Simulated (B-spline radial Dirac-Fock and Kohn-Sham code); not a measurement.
## Atomic radon: differential elastic cross section for positrons at 6.04 keV

The computed values come from a B-spline atomic structure program: relativistic (Dirac) partial waves in the static field of the Dirac-Fock atom, without polarisation or absorption potentials.

Input file task.json (cfg lists n, l and occupation; rrms is the nuclear radius in fm):

```json
{"items": [{
  "Z": 86,
  "q": 0,
  "cfg": [[1, 0, 2], [2, 0, 2], [2, 1, 6], [3, 0, 2], [3, 1, 6], [3, 2, 10], [4, 0, 2], [4, 1, 6], [4, 2, 10], [4, 3, 14], [5, 0, 2], [5, 1, 6], [5, 2, 10], [6, 0, 2], [6, 1, 6]],
  "A": 222,
  "rrms": 5.6915,
  "do": "elastic",
  "energies": [[6040.0, 1]],
  "theta": [0, 0.5, 1, 2, 4, 8, 12, 16, 24, 32, 45, 60, 75, 90, 105, 120, 135, 150, 165, 180]
}]}
```

Command: `python xray2_run.py task.json out`

```
θ (°)  dσ/dΩ (Å²/sr)
    0           89.0
  0.5           86.0
    1           77.9
    2           54.2
    4           18.6
    8           2.90
   12          0.864
   16          0.373
   24          0.114
   32         0.0480
   45         0.0176
   60        0.00771
   75        0.00412
   90        0.00251
  105        0.00170
  120        0.00126
  135        0.00101
  150       0.000861
  165       0.000785
  180       0.000762
```

The total elastic cross section is 1.29 Å², the first transport cross section 0.0456 Å² and the second, weighted with (3/2) sin²θ, 0.0934 Å². The mean deflection is ⟨1 − cos θ⟩ = 0.0353, and 0.67 % of the collisions scatter beyond 90°.
